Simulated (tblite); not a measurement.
Compound: C₈H₁₃P.
SMILES with atom numbers: `[CH2:1]=[CH:2][CH2:3][PH:4][C:5]1=[CH:6][CH2:7][CH2:8][CH2:9]1` (hydrogens: H10, H11 on C1; H12 on C2; H13, H14 on C3; H15 on P4; H16 on C6; H17, H18 on C7; H19, H20 on C8; H21, H22 on C9)

The geometry is computed with GFN2-xTB (gas phase).

**Question.** List the bond lengths, angles and torsions at this level.

**Answer.** 
| bond | length (pm) | order |
| --- | --- | --- |
| C1=C2 | 132.1 | double |
| C2–C3 | 148.8 | single |
| C3–P4 | 188.1 | single |
| P4–C5 | 181.4 | single |
| C5=C6 | 132.9 | double |
| C6–C7 | 149.9 | single |
| C7–C8 | 153.8 | single |
| C8–C9 | 153.6 | single |
| C5–C9 | 150.8 | single |
| C1–H10 | 107.8 | single |
| C1–H11 | 107.6 | single |
| C2–H12 | 108.2 | single |
| C3–H13, C3–H14 | 109.4 | single |
| P4–H15 | 140.1 | single |
| C6–H16 | 107.7 | single |
| C7–H17, C7–H18 | 109.3 | single |
| C8–H19, C8–H20 | 108.9 | single |
| C9–H21, C9–H22 | 109.3 | single |

Bonds in one row agree within 1 pm and their mean is given. Orders are formal, as drawn. A selection of angles:
| angle | degrees |
| --- | --- |
| C1–C2–C3 | 124.3 |
| C2–C3–P4 | 110.0 |
| C3–P4–C5 | 97.6 |
| P4–C5–C6 | 127.6 |
| P4–C5–C9 | 121.0 |
| C6–C5–C9 | 111.3 |
| C5–C6–C7 | 112.1 |
| C6–C7–C8 | 103.3 |
| C7–C8–C9 | 105.1 |
| C5–C9–C8 | 103.5 |

Dihedral angles: C1–C2–C3–P4 113° (anticlinal); C2–C3–P4–C5 -168° (antiperiplanar); C3–P4–C5–C6 119° (anticlinal); P4–C5–C6–C7 176° (antiperiplanar); C5–C6–C7–C8 -14° (synperiplanar); C6–C7–C8–C9 21° (synperiplanar); C7–C8–C9–C5 -21° (synperiplanar); P4–C5–C9–C8 -163° (antiperiplanar). The mirror-image conformer, all signs reversed, is as good.

Of the pairs four or more bonds apart, H10···H13 is among the closest relative to their van der Waals radii: 2.45 Å, 102 % of the sum of Bondi's values. The C–C distances run from 1.321 Å (C1=C2, drawn double) to 1.538 Å (C7–C8, drawn single), a spread of 0.217 Å. The C–P distances run from 1.814 Å (P4–C5, drawn single) to 1.881 Å (C3–P4, drawn single), a spread of 0.067 Å. The 5-membered ring C5–C6–C7–C8–C9 has internal angles of 103.3° to 112.1° (sum 535°, against 540° for a flat polygon); it is puckered, 0.10 Å rms from its mean plane, widest ring torsion 21°. P4 (phosphine phosphorus) is pyramidal (angles 97.6°, 95.5° and 95.3°, sum 288.4°, 0.85 Å off the plane of its three neighbours).

Point group: C1 (no symmetry element, even within 0.4 Å). Its GFN2-xTB frequencies are all real (lowest 35 cm⁻¹). The numbers are those of one conformer. 3 starts were optimised and ended at 0.00, 0.24 and 0.39 kcal/mol (GFN2-xTB); the lowest of these is shown.

Wall times with 22 atoms in the input: GFN2-xTB geometry optimisation, 0.51 s; GFN2-xTB harmonic vibrations run, 1 s. They ran on one thread of Arm Neoverse V1. This isn't a like-for-like benchmark. The hosts were shared with other jobs, which can slow a run.
